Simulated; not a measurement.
Consider the formal exchange of groups at a Ga–N bond: `[CH3][Ga]([NH2])[Cl]` + `CCS` → `C[CH2][Ga]([CH3])[Cl]` + `NS`.

Program: an electronic-structure code. Geometries: PBE0-D4/def2-TZVP. ΔE: electronic, gas phase. CBS: MP2 limit from def2 TZ/QZ plus the TZ coupled-cluster correction, frozen cores. This one scheme is used for every species. DFT in def2-TZVPP. B3LYP here is the variant with VWN-RPA as its local correlation; programs differ in this. HSE06 is defined as in plane-wave codes. For Ga outer-core shells are correlated without core-valence functions, which leaves a few kJ/mol of doubt a bond. Scalar relativity is left out up to krypton. One conformer a species, not always the lowest.

`[CH3][Ga]([NH2])[Cl]`:

```xyz
9

C     0.265    1.091   -1.089
Ga   -0.197   -0.511   -0.085
N    -0.078   -0.780    1.695
Cl   -0.956   -2.245   -1.124
H    -0.603    1.434   -1.654
H     1.058    0.861   -1.802
H     0.601    1.892   -0.430
H     0.250   -0.096    2.354
H    -0.340   -1.647    2.133
```

`CCS`:

Cartesian coordinates in Å:
```
C 0.492 -0.826 0.063
C -0.581 0.218 0.294
S -0.723 1.441 -1.037
H 0.328 -1.352 -0.880
H 0.494 -1.560 0.874
H 1.483 -0.368 0.023
H -1.570 -0.245 0.335
H -0.434 0.738 1.242
H 0.512 1.953 -0.914
```

`C[CH2][Ga]([CH3])[Cl]`:

```xyz
13

C    -0.541   -1.228    1.347
C     0.642   -0.280    1.199
Ga    0.671    0.774   -0.460
C    -0.546    0.843   -1.992
Cl    2.375    2.112   -0.627
H    -0.497   -1.783    2.289
H    -0.576   -1.966    0.540
H    -1.495   -0.694    1.333
H     1.593   -0.823    1.242
H     0.683    0.436    2.026
H    -0.903    1.866   -2.127
H    -1.402    0.179   -1.871
H    -0.004    0.564   -2.899
```

`NS`:

```xyz
5

N    -0.105    0.562    0.084
S     0.445   -1.040   -0.090
H    -0.015    0.875    1.040
H     0.393    1.186   -0.535
H    -0.718   -1.584   -0.498
```

Question: Is it downhill or uphill in electronic energy at CCSD(T)/CBS, and by how much? (An estimate is asked.)

Answer: The calculation gave: Uphill: ΔE = +28.5 kcal/mol.

Question: What do these levels give: LDA (SPW92), B3LYP-D4, r2SCANh-D4, HSE06-D4, r2SCAN, PBE0, HF/def2-SVP, MP2/def2-SVP, CCSD(T)/def2-SVP, CCSD(T)/def2-TZVPP, MP2/def2-QZVPP, CCSD/CBS(def2)? (An estimate is asked.)

Answer: The calculation gave: LDA (SPW92) 27.0, B3LYP-D4 26.8, r2SCANh-D4 28.2, HSE06-D4 26.6, r2SCAN 28.1, PBE0 26.8, HF/def2-SVP 31.0, MP2/def2-SVP 32.9, CCSD(T)/def2-SVP 31.7, CCSD(T)/def2-TZVPP 28.7, MP2/def2-QZVPP 29.9, CCSD/CBS(def2) 28.6 kcal/mol.

Question: What do rigid-rotor, harmonic-oscillator terms from PBE0-D4/def2-TZVP frequencies (298.15 K, 1 bar) make of the CCSD(T)/CBS value? (An estimate is asked.)

Answer: The calculation gave: ΔZPE = -0.2 kcal/mol, ΔH = +28.5 kcal/mol, ΔS = 4 J/(mol·K), ΔG = +28.3 kcal/mol. Modes under 50 cm⁻¹ make the entropy rough.

Largest T1 diagnostic among the species: 0.012.

From PBE to PBE0 (25 % exact exchange), in def2-TZVPP and without D4, ΔE moves by +1.1 kcal/mol. At CCSD(T), def2-SVP lies +3.2 kcal/mol from the extrapolated value and def2-TZVPP +0.2 kcal/mol.

Wall-clock times of runs on species here (5 to 13 atoms): PBE0-D4/def2-TZVPP single point (4 runs), 0.65 to 15 s each on 2 to 4 threads, plus one NVIDIA H100 GPU for one of the runs; B3LYP-D4/def2-TZVPP single point (4 runs), 0.85 to 16 s each on 2 to 4 threads, plus one NVIDIA H100 GPU for one of the runs; r2SCANh-D4/def2-TZVPP single point (4 runs), 1.3 to 9.5 s each on 2 to 4 threads, plus one NVIDIA H100 GPU for one of the runs; MP2/def2-QZVPP single point (3 runs), 9.5 to 40 s each on 2 to 4 threads, plus one NVIDIA H100 GPU for one of the runs; PBE0-D4/def2-TZVP relaxation (4 runs), 5.5 to 49 s each on 2 to 4 threads, plus one NVIDIA H100 GPU for one of the runs; PBE0-D4/def2-TZVP vibrational analysis (4 runs), 9 s to 2.8 min each on 2 to 4 threads, plus one NVIDIA H100 GPU for one of the runs. They ran on various AMD EPYC, Arm Neoverse and Intel Xeon processors. The hosts and some GPUs were shared, so the times are rough. The program was a development build.
